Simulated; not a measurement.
Values are calculated unless marked as measured or tabulated.
Species: Cf55+. Configuration: [Kr] 4d7 (the NIST ground configuration). Code: a radial shooting solver on a logarithmic mesh with Libxc functionals. Model: scalar-relativistic Kohn-Sham, LDA (Slater exchange, VWN5 correlation), spin-polarised, spherical densities, finite nucleus; open shells are filled with parallel spins first (spin-orbit coupling, left out, can overturn this in heavy ions); Fermi nuclear charge, rms radius 5.84 fm (estimated from 0.836 A^(1/3) + 0.57 fm).

Unscreened Slater integrals over Kohn-Sham orbitals (hartree). They are taken over the spin-up orbitals. Empty in this configuration: 5s.

integral,value
"F0(4d,4d)",3.1403
"F2(4d,4d)",1.5935
"F4(4d,4d)",1.0866
"F0(4d,4p)",3.1284
"F2(4d,4p)",1.5935
"G1(4d,4p)",1.9760
"G3(4d,4p)",1.2681
"F0(4d,4s)",3.2187
"G2(4d,4s)",1.5982
"F0(4d,5s)",2.2576
"G2(4d,5s)",0.27046
"F0(4p,4p)",3.1268
"F2(4p,4p)",1.6188
"F0(4p,4s)",3.2140
"G1(4p,4s)",2.1359
"F0(4p,5s)",2.2557
"G1(4p,5s)",0.24148
"F0(4s,4s)",3.3137
"F0(4s,5s)",2.2857
"G0(4s,5s)",0.17614
"F0(5s,5s)",1.9160

Derived for the open shells (J is the average intra-shell exchange parameter used in DFT+U). 4d: Racah B = F2/49 - 5 F4/441 = 0.02020 hartree, C = 35 F4/441 = 0.08624 hartree, C/B = 4.27, F4/F2 = 0.682, J = (F2 + F4)/14 = 0.1914 hartree.

The calculation behind this took 0.24 s of wall time on one thread (processor not recorded).
